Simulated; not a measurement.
All-electron atom: Cs II in [Kr] 4d10 5p6 6s2 (not the ground configuration). All-electron calculation, Dirac Kohn-Sham, PBEsol, spin-unpolarised, spherical densities, point nucleus. Program: a radial shooting solver on a logarithmic mesh with Libxc functionals.

X-ray form factor f0, the Fourier transform of the density (f0(0) = 54):

sin(theta)/lambda (1/angstrom)  f0 (electrons)
0.05                                    52.688
0.1                                     49.724
0.15                                    46.515
0.2                                     43.510
0.25                                    40.680
0.3                                     38.026
0.4                                     33.349
0.5                                     29.416
0.6                                     26.073
0.8                                     21.062
1                                       17.893
1.25                                    15.174
1.5                                     12.834
2                                        8.884

The run behind this took 0.13 s of wall time on one thread of Intel Xeon Platinum 8375C. The host was shared, so the time is rough.
